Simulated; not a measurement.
Two isomers of C2H7BOSi: A = `CC1([SiH3])BO1`, B = `C=C(O)B[SiH3]`.

Calculated with an electronic-structure code (gas phase, PBE0-D4/def2-TZVP geometries, no zero-point term in ΔE). CBS: MP2 limit from def2 TZ/QZ plus the TZ coupled-cluster correction, frozen cores. DFT in def2-TZVPP. B3LYP here is the variant with VWN-RPA as its local correlation; programs differ in this. One conformer a species, not always the lowest.

Question: Which is lower in electronic energy at CCSD(T)/CBS, and by how much? (Estimate.)

Answer: The calculation gave: A, by 91.6 kJ/mol.

Question: Give E(B) − E(A) in kJ/mol with MP2/def2-TZVPP, CCSD(T)/def2-TZVPP, HF/def2-TZVPP, CCSD/def2-TZVPP, r2SCAN-D4, B3LYP-D4, PBE0-D4. (Best estimate.)

Answer: The calculation gave: MP2/def2-TZVPP 108.1, CCSD(T)/def2-TZVPP 90.8, HF/def2-TZVPP 74.9, CCSD/def2-TZVPP 90.7, r2SCAN-D4 92.3, B3LYP-D4 82.8, PBE0-D4 88.7. None reverses the order clearly.

Largest T1 diagnostic: 0.015.

From PBE to PBE0 (25 % exact exchange), in def2-TZVPP and without D4, E(B) − E(A) moves by +3.6 kJ/mol. In def2-TZVPP, CCSD(T) changes the Hartree–Fock value by +15.9 kJ/mol (the triples alone add +0.2 kJ/mol) and MP2 changes it by +33.1 kJ/mol.

Wall times of runs on species here (12 atoms): PBE0-D4/def2-TZVPP single point (2 runs), 1.1 to 2.8 s each; CCSD(T)/def2-TZVPP single point (2 runs), 39 s to 2.4 min each. They ran on 4 threads of AMD EPYC 9R45 or Arm Neoverse V1. The hosts were shared, and the program was a development build.
